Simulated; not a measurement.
Am XVII, 79 electrons, occupied as [Xe] 4f14 5d10 6s1. Method: Dirac Kohn-Sham, PBE, spin-unpolarised, spherical densities, point nucleus; computed with a radial shooting solver on a logarithmic mesh with Libxc functionals.

Unscreened Slater integrals over Kohn-Sham orbitals (eV). Large and small components are both included. Empty in this configuration: 6p1/2.

integral,value
"F0(6s1/2,6s1/2)",20.889
"F0(6s1/2,5d5/2)",23.936
"G2(6s1/2,5d5/2)",4.3891
"F0(6s1/2,5d3/2)",24.091
"G2(6s1/2,5d3/2)",4.0082
"F0(6s1/2,5p3/2)",24.501
"G1(6s1/2,5p3/2)",2.7894
"F0(6s1/2,6p1/2)",20.358
"G1(6s1/2,6p1/2)",14.124
"F0(5d5/2,5d5/2)",31.018
"F2(5d5/2,5d5/2)",16.545
"F4(5d5/2,5d5/2)",11.377
"F0(5d5/2,5d3/2)",31.432
"F2(5d5/2,5d3/2)",16.737
"G2(5d5/2,5d3/2)",16.678
"G4(5d5/2,5d3/2)",11.470
"F0(5d5/2,5p3/2)",32.536
"F2(5d5/2,5p3/2)",17.258
"G1(5d5/2,5p3/2)",21.765
"G3(5d5/2,5p3/2)",13.832
"F0(5d5/2,6p1/2)",23.060
"G3(5d5/2,6p1/2)",3.3480
"F0(5d3/2,5d3/2)",31.871
"F2(5d3/2,5d3/2)",16.975
"F0(5d3/2,5p3/2)",33.038
"F2(5d3/2,5p3/2)",17.608
"G1(5d3/2,5p3/2)",22.348
"G3(5d3/2,5p3/2)",14.219
"F0(5d3/2,6p1/2)",23.201
"G1(5d3/2,6p1/2)",3.2629
"F0(5p3/2,5p3/2)",34.382
"F2(5p3/2,5p3/2)",18.571
"F0(5p3/2,6p1/2)",23.571
"G2(5p3/2,6p1/2)",2.3823
"F0(6p1/2,6p1/2)",19.882

Cost: the calculation behind this needed 0.2 s on one thread (processor not recorded).
